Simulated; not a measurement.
Reactions of `CCO[SiH3]`.

Isolated molecules relaxed with PBE0-D4/def2-TZVP; ΔE leaves out vibrations. CCSD(T)/CBS is the MP2 limit (def2-TZVPP, def2-QZVPP) plus CCSD(T) − MP2 in def2-TZVPP, frozen cores. This one scheme is used for every species. Each species was taken in one conformer, which may not be the lowest.

Order these by ΔE at CCSD(T)/CBS, lowest first. (Best estimate.)
A. `CCO[SiH3]` + H₂ → `CO[SiH3]` + CH₄
B. `CCO[SiH3]` + `CCCC(C)(C)C` → `CCCCC(C)(C)C` + `CO[SiH3]`
C. `CCO[SiH3]` + `CNBCl` → `CCN(C)BCl` + `O[SiH3]`
D. `CCO[SiH3]` + `CCN` → `CCNCC` + `O[SiH3]`
E. `CCO[SiH3]` + `N=CCF` → `FC/C=N\[SiH3]` + `CCO`
F. `CCO[SiH3]` + `FBN[SiH3]` → `FBN([SiH3])[SiH3]` + `CCO`

A (-53.8 kJ/mol), C (-26.7 kJ/mol), D (-18.0 kJ/mol), B (+13.0 kJ/mol), F (+41.7 kJ/mol), E (+64.4 kJ/mol).

Largest T1 diagnostic: 0.013, for `FC/C=N\[SiH3]`.

Wall-clock times of runs on species here: PBE0-D4/def2-TZVP vibrational analysis (12 runs), 0.15 s to 4 min each. They ran on 2 to 4 threads of various Arm Neoverse and Intel Xeon processors (where recorded). Some shared hosts; development build.
